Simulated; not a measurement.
A set of 12 reactions (germylene extrusion), with CCSD(T)/CBS values in kJ/mol:

```
                                              reaction     ΔE
  `[NH2][GeH2][Si](N)(O)O` → `[GeH2]` + `N[Si](N)(O)O`   96.9
              `C[NH][GeH2][OH]` → CH₃NH₂ + `[OH][GeH]`  119.8
          `[BH2][GeH2][C](C)=N` → `[GeH2]` + `BC(C)=N`  145.2
             `B[CH2][GeH2][NH2]` → `BC` + `[NH2][GeH]`   90.8
  `[CH3][GeH2][CH2][AlH2]` → `C[CH2][AlH2]` + `[GeH2]`  218.3
`C[O][GeH]([NH]C(C)C)[O]C` → `C[O][Ge][O]C` + `CC(C)N`   46.7
         `C[CH]([SiH3])[GeH3]` → `CC[SiH3]` + `[GeH2]`  161.7
              `C[NH][GeH2][Cl]` → `[Cl][GeH]` + CH₃NH₂  134.2
          `C[O][Ge]([F])([F])[F]` → F₂ + `C[O][Ge][F]`  698.3
    `[F][GeH2][CH2][GeH3]` → `F[CH2][GeH3]` + `[GeH2]`  340.3
          `BO[SiH2][GeH2][F]` → `BO[SiH2]F` + `[GeH2]`   73.4
                     `[CH3][GeH3]` → `[CH3][GeH]` + H₂  183.0
```

Program: an electronic-structure code. Geometries: PBE0-D4/def2-TZVP. ΔE: electronic, gas phase. CCSD(T)/CBS is the MP2 limit (def2-TZVPP, def2-QZVPP) plus CCSD(T) − MP2 in def2-TZVPP, frozen cores. This one scheme is used for every species. DFT in def2-TZVPP. B3LYP here is the variant with VWN-RPA as its local correlation; programs differ in this. For Ge outer-core shells are correlated without core-valence functions, which leaves a few kJ/mol of doubt a bond. Scalar relativity is left out up to krypton. Each species was taken in one conformer, which may not be the lowest.

Problem. Give the mean, mean absolute and largest difference (level minus CCSD(T)/CBS, kJ/mol) for: PBE-D4, r2SCAN-D4, PBE0-D4, B3LYP-D4, ωB97X-V, ωB97M-V, B2PLYP, r2SCAN, HF/def2-TZVPP, CCSD/def2-TZVPP, CCSD(T)/def2-TZVPP, MP2/def2-QZVPP, SCS-MP2/def2-QZVPP, CCSD/CBS(def2). (An estimate is asked.)

Solution. Computed: 
```
             level   mean  mean absolute  largest
            PBE-D4  -12.0           17.5    -67.1
         r2SCAN-D4    7.0            8.1     21.5
           PBE0-D4    2.6            6.4     20.8
          B3LYP-D4  -22.2           22.2    -41.8
           ωB97X-V    3.3            5.8     15.0
           ωB97M-V  -11.8           11.8    -19.7
            B2PLYP  -13.3           13.3    -19.6
            r2SCAN    4.5            6.7     19.4
     HF/def2-TZVPP  -19.5           30.6     66.4
   CCSD/def2-TZVPP    3.3            6.5     21.1
CCSD(T)/def2-TZVPP    6.8            6.8     14.1
    MP2/def2-QZVPP   19.5           19.5     45.4
SCS-MP2/def2-QZVPP    5.6            5.8     27.2
    CCSD/CBS(def2)   -3.4            5.3     11.0
```

The largest T1 diagnostic in the set is 0.016, for `[OH][GeH]` (customary mark 0.02).

CCSD(T)/CBS is a level of theory with its own doubt, and the functionals carry their triple-zeta basis error, so these figures describe this set and don't rank the functionals.

Wall times of runs on species here (2 to 24 atoms): PBE-D4/def2-TZVPP single point (30 runs), 0.1 to 17 s each on 2 to 6 threads, plus one NVIDIA H100 GPU for 4 of the runs; B97M-V/def2-TZVPP single point (22 runs), 0.15 to 41 s each on 2 to 6 threads, plus one NVIDIA H100 GPU for one of the runs; wB97M-V/def2-TZVPP single point (30 runs), 0.15 to 34 s each on 2 to 6 threads, plus one NVIDIA H100 GPU for 4 of the runs; PBE0-D4/def2-TZVP vibrational analysis (20 runs), 0.15 s to 2.3 min each on 2 to 4 threads. They ran on various AMD EPYC, Arm Neoverse and Intel Xeon processors (where recorded). Some hosts and some GPUs were shared, so the times are rough. The program was a development build.
